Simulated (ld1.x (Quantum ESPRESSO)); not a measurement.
An odd input for ld1.x (Quantum ESPRESSO) 7.5 (Yb)

Command:

```bash
ld1.x < Yb.in > Yb.out
```

Input:

```
&input
   title='Yb', zed=70., rel=1, dft='PZ', iswitch=3, rmax=20.0,
   config='[Xe] 4f13.5 5d0.5 6s2 6p0',
   nld=4, rlderiv=1.40, eminld=-15.0, emaxld=5.0, deld=0.04
 /
 &inputp
   pseudotype=2, tm=.true., lloc=0,
   nlcc=.false.,
   file_pseudopw='Yb.UPF', file_wfcaegen='ae.wfc', file_wfcncgen='nc.wfc', file_beta='beta', file_chi='chi'
 /
4
5P  2  1   6.00   0.00  1.30  1.30  0.0
4D  3  2  10.00   0.00  0.95  0.95  0.0
4F  4  3  13.50   0.00  1.25  1.25  0.0
5S  1  0   2.00   0.00  1.30  1.30  0.0
 &test
   configts(1)='4d10 4f13.5 5s2 5p6 5d0.5 6s2 6p0'
 /
```

Output (end):

```
     s(2S/2S) =  1.000000  <r> =   0.0834  <r2> =    0.0082  r(max) =   0.0708
     s(2P/2P) =  1.000000  <r> =   0.0742  <r2> =    0.0067  r(max) =   0.0572
     s(3S/3S) =  1.000000  <r> =   0.2169  <r2> =    0.0538  r(max) =   0.1997
     s(3P/3P) =  1.000000  <r> =   0.2164  <r2> =    0.0543  r(max) =   0.1972
     s(4S/4S) =  1.000000  <r> =   0.4880  <r2> =    0.2690  r(max) =   0.4557
     s(4P/4P) =  1.000000  <r> =   0.5183  <r2> =    0.3058  r(max) =   0.4790
     s(3D/3D) =  1.000000  <r> =   0.1962  <r2> =    0.0451  r(max) =   0.1595
     s(5S/5S) =  1.000000  <r> =   1.1998  <r2> =    1.6235  r(max) =   1.0661
     s(5P/5P) =  1.000000  <r> =   1.4347  <r2> =    2.3514  r(max) =   1.2232
     s(4D/4D) =  1.000000  <r> =   0.5596  <r2> =    0.3638  r(max) =   0.4912
     s(4F/4F) =  1.000000  <r> =   0.7629  <r2> =    0.7941  r(max) =   0.4790
     s(5D/5D) =  1.000000  <r> =   3.1710  <r2> =   13.0026  r(max) =   1.9670
     s(6S/6S) =  1.000000  <r> =   3.7492  <r2> =   16.0552  r(max) =   3.1237
     s(6P/6P) =  1.000004  <r> =   5.4942  <r2> =   34.9654  r(max) =   4.4884

     ------------------------ End of All-electron run ------------------------

     --------------------- Generating NC pseudopotential ---------------------

      Generating local pot.: lloc=0, matching radius rcloc =   1.3000

      Wfc   5P  rcut= 1.286  Using Troullier-Martins method

      Wfc   4D  rcut= 0.953  Using Troullier-Martins method

      Wfc   4F  rcut= 1.254  Using Troullier-Martins method

       Warning: n=2, l=0 expected 1 nodes, found 0
       Setting wfc to zero for this iteration
       (This warning will only be printed once per wavefunction)

     ------------------- End of pseudopotential generation -------------------

     Computing logarithmic derivative in   1.39483

       Warning: n=3, l=2 expected 0 nodes, found 1
       Setting wfc to zero for this iteration
       (This warning will only be printed once per wavefunction)

 %%%%%%%%%%%%%%%%%%%%%%%%%%%%%%%%%%%%%%%%%%%%%%%%%%%%%%%%%%%%%%%%%%%%%%%%%%%%%%
     Error in routine run_pseudo (1):
     Errors in PS-KS equation
 %%%%%%%%%%%%%%%%%%%%%%%%%%%%%%%%%%%%%%%%%%%%%%%%%%%%%%%%%%%%%%%%%%%%%%%%%%%%%%

     stopping ...
```

Problem. This input was made by a single change from one that runs to its end. What was changed?

Solution. The change: mesh end rmax=20.0. The program stops in the test that follows the generation: "run_pseudo: Errors in PS-KS equation".

Of two timed runs behind this (1 unconverged or failed), the shorter lasted 1.6 s of wall time and the longer 7.2 s, on one thread (processor not recorded).
